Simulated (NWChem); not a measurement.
System: BNH₆; SMILES of its parts B.N

```xyz
8

B      0.0000     0.0000     0.9161
H      0.8345     0.8345     1.2417
H     -1.1400     0.3055     1.2417
H      0.3055    -1.1400     1.2417
N      0.0000     0.0000    -0.7196
H      0.9188    -0.2462    -1.0894
H     -0.2462     0.9188    -1.0894
H     -0.6726    -0.6726    -1.0894
```
Atoms are numbered in this order, from 1.

Program: NWChem. Pople sets run with spherical d functions. Medium grid unless said otherwise, to which SCAN and Minnesota functionals are sensitive. The geometry was optimised at PBE0/def2-SVP. B3LYP is NWChem's, with the RPA form of VWN correlation. Total energies of different functionals are on different scales.

| level | energy (Ha) | highest occupied level (eV) | orbital gap (eV) | dipole (D) |
|---|---|---|---|---|
| B3LYP/6-31G* | -83.2112 | -7.19 | 7.94 | 5.71 |
| PBE/6-31G* | -83.0726 | -5.97 | 6.13 | 5.70 |
| MN15/6-31G* | -83.0902 | -8.07 | 10.20 | 5.79 |
| MN15-L/6-31G* | -83.1017 | [?] | [?] | 5.82 |
| BLYP/6-31G* | -83.1456 | -5.86 | 5.95 | 5.67 |
| B97-2/6-31G* | -83.1747 | -7.20 | 8.35 | 5.71 |
| r2SCAN0/6-31G* | -83.1372 | -7.68 | 9.33 | 5.76 |

Question: Fill in the missing entries.

Answer: 
- MN15-L/6-31G*, highest occupied level (eV): -6.58
- MN15-L/6-31G*, orbital gap (eV): 7.40
